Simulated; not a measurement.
Reactions of CH₅FOSiTe, SMILES `C[Si](O)(F)[TeH]`.

Program: an electronic-structure code. Geometries: PBE0-D4/def2-TZVP. ΔE: electronic, gas phase. CCSD(T)/CBS adds triple-zeta CCSD(T) − MP2 to the extrapolated MP2 energy (def2 sets, frozen cores). Elements past krypton have def2 core potentials. For Te outer-core shells are correlated without core-valence functions, which leaves a few kJ/mol of doubt a bond. Each species was taken in one conformer, which may not be the lowest.

Problem. Order these by ΔE at CCSD(T)/CBS, lowest first. (Best estimate.)
A. `C[Si](O)(F)[TeH]` + `CC(O)O` → `CC(O)(O)[TeH]` + `C[SiH](O)F`
B. `C[Si](O)(F)[TeH]` + `[CH2]1[AlH][AlH]1` → `C[CH]1[AlH][AlH]1` + `O[SiH](F)[TeH]`
C. `C[Si](O)(F)[TeH]` + `C=NC` → `C=NC[TeH]` + `C[SiH](O)F`

Solution. B (+70.7 kJ/mol), C (+92.5 kJ/mol), A (+109.1 kJ/mol).

Largest T1 diagnostic: 0.014, for `[CH2]1[AlH][AlH]1`.

Wall-clock times of runs on species here: PBE0-D4/def2-TZVP vibrational analysis (7 runs), 58 s to 3.1 min each. They ran on 2 to 4 threads of various Arm Neoverse and Intel Xeon processors (where recorded). Some shared hosts; development build.
